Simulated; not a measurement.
One composition, many first guesses: [H7OSi2]+, drawn as [SiH3][OH+][SiH3]. Multiplicity 1 throughout.

Start A:

```xyz
10

Si     1.0744    -0.1201     1.2656
O     -0.4477     0.0313     0.3089
Si    -0.7919     0.0484    -1.4679
H      2.0171    -0.2325     0.1623
H      1.0348     1.1397     1.9853
H      0.8264    -1.3276     2.0354
H     -1.2051     0.2941     0.8456
H     -0.9993    -1.3639    -1.7459
H      0.4629     0.6363    -1.9038
H     -1.9717     0.8941    -1.4856
```
Charge +1, spin multiplicity 1.

Level of theory: PBE/def2-TZVP, restricted as run.

|  | start | first stationary point | final structure | point group; torsions Si1-O2-Si3-H8, H4-Si1-O2-Si3 (°) | ΔE (kcal/mol) |
|---|---|---|---|---|---|
| A | torsions set: Si1-O2-Si3-H8 = 90 deg, H4-Si1-O2-Si3 = 0 deg | minimum | same bonds | Cs; 61, -1 | 0.0 |
| B | torsions set: Si1-O2-Si3-H8 = -60 deg, H4-Si1-O2-Si3 = 120 deg | minimum | same bonds | Cs; -60, 120 | 0.0 |
| C | torsions set: Si1-O2-Si3-H8 = -60 deg, H4-Si1-O2-Si3 = 0 deg | minimum | same bonds | C1; -63, 3 | 0.0 |
| D | torsions set: Si1-O2-Si3-H8 = 0 deg, H4-Si1-O2-Si3 = 90 deg | minimum | same bonds | Cs; 0, 60 | 0.0 |
| E | reference geometry (rough xTB geometry) | first-order saddle (C1; mode on H; against the end: another conformation, H–Si–O–Si torsions 27/38/81/93/147/158° against 1/60/119/120/180°) | same bonds | Cs; -60, -120 | 0.0 |

A symmetric start tends to keep its symmetry and may stop on a saddle point; such points were followed down their imaginary modes. ΔE is the electronic energy of the final structure above the lowest one found. Bonds are judged by distance (1.2 times the sum of covalent radii, 1.32 for bridging hydrogen, 1.5 where pieces are held stiffly; atoms across a flat four-ring of two O, N, S or halogen bridges, and doubly bridged s-block atoms, are not joined). A few starts can't show that the lowest structure is among them.
